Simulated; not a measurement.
U I, configuration [Rn] 5f3 6d1 7s2.

All-electron calculation, scalar-relativistic Kohn-Sham, LDA (Slater exchange, Perdew-Zunger correlation), spin-polarised, spherical densities, finite nucleus; open shells are filled with parallel spins first (spin-orbit coupling, left out, can overturn this in heavy ions); Fermi nuclear charge, rms radius 5.8571 fm. Program: a radial shooting solver on a logarithmic mesh with Libxc functionals.

Energy parts (eV):
total: -760492.14
kinetic: 892810.24
electron-nucleus: -1924126.21
Hartree: 283284.37
exchange-correlation: -12460.54

Orbitals (lengths in bohr, moments of r in powers of bohr; r(90%) holds 90 % of the orbital's charge):
orbital,occ.,eigenvalue (eV),<r>,<r^2>,r(90%),<r^4>
1s up,1,-115833.9,0.01367,0.0002623,0.0253,1.965e-07
1s down,1,-115833.9,0.01367,0.0002623,0.0253,1.965e-07
2s up,1,-21662.39,0.05736,0.003918,0.0896,0.00002690
2s down,1,-21662.37,0.05736,0.003918,0.0896,0.00002690
2p up,3,-18019.33,0.05341,0.003498,0.0874,0.00002443
2p down,3,-18019.31,0.05341,0.003498,0.0874,0.00002443
3s up,1,-5469.497,0.1480,0.02509,0.217,0.0009493
3s down,1,-5469.248,0.1480,0.02509,0.217,0.0009493
3p up,3,-4457.581,0.1522,0.02687,0.228,0.001130
3p down,3,-4457.325,0.1522,0.02687,0.228,0.001130
3d up,5,-3574.606,0.1384,0.02237,0.214,0.0008718
3d down,5,-3574.397,0.1384,0.02237,0.214,0.0008717
4s up,1,-1392.710,0.3205,0.1159,0.458,0.01922
4s down,1,-1392.515,0.3206,0.1159,0.458,0.01922
4p up,3,-1061.855,0.3452,0.1353,0.498,0.02667
4p down,3,-1061.675,0.3452,0.1352,0.498,0.02666
4d up,5,-727.5924,0.3582,0.1476,0.530,0.03355
4d down,5,-727.3961,0.3582,0.1476,0.530,0.03352
4f up,7,-373.0542,0.3547,0.1473,0.550,0.03879
4f down,7,-372.7816,0.3546,0.1472,0.550,0.03871
5s up,1,-310.0771,0.6673,0.4977,0.942,0.3474
5s down,1,-309.1938,0.6666,0.4966,0.941,0.3458
5p up,3,-207.5303,0.7516,0.6340,1.07,0.5745
5p down,3,-206.4008,0.7506,0.6322,1.07,0.5713
5d up,5,-99.4880,0.8842,0.8879,1.29,1.194
5d down,5,-98.0901,0.8826,0.8848,1.29,1.186
5f up,3,-4.0545,1.487,2.793,2.44,19.75
5f down,0,-2.5304,1.526,3.009,2.53,25.94
6s up,1,-48.5799,1.469,2.411,2.09,8.349
6s down,1,-46.9692,1.473,2.423,2.09,8.455
6p up,3,-23.9002,1.816,3.716,2.62,20.78
6p down,3,-22.4930,1.828,3.769,2.65,21.53
6d up,1,-2.7800,3.188,12.13,5.03,284.6
6d down,0,-1.9982,3.424,14.22,5.51,415.5
7s up,1,-4.5952,3.981,17.89,5.82,492.8
7s down,1,-4.0753,4.125,19.26,6.06,578.2
7p up,0,-1.3088,5.849,39.14,8.72,2520
7p down,0,-1.0950,6.163,43.57,9.22,3168

The highest occupied level is 6d up at -2.780 eV. The density falls to 0.001 e/bohr^3 at r = 5.35 bohr. The electron density at the nucleus is 6.736e+06 e/bohr^3 (large components only). For comparison, the ionisation energy in NIST's Atomic Spectra Database is 6.194 eV (measured). In exact Kohn-Sham theory the highest level is minus the ionisation energy, but local and semilocal functionals leave it too shallow, through self-interaction and a potential that decays too fast; potentials with the right tail come closer. The spin density at the nucleus is 0.77 e/bohr^3 (1s 0.02, 2s -1.15, 3s -4.50, 4s 3.58, 5s -21.78, 6s 9.41, 7s 15.18).

Timing: the run behind this needed 0.34 s of wall time on one thread (processor not recorded).
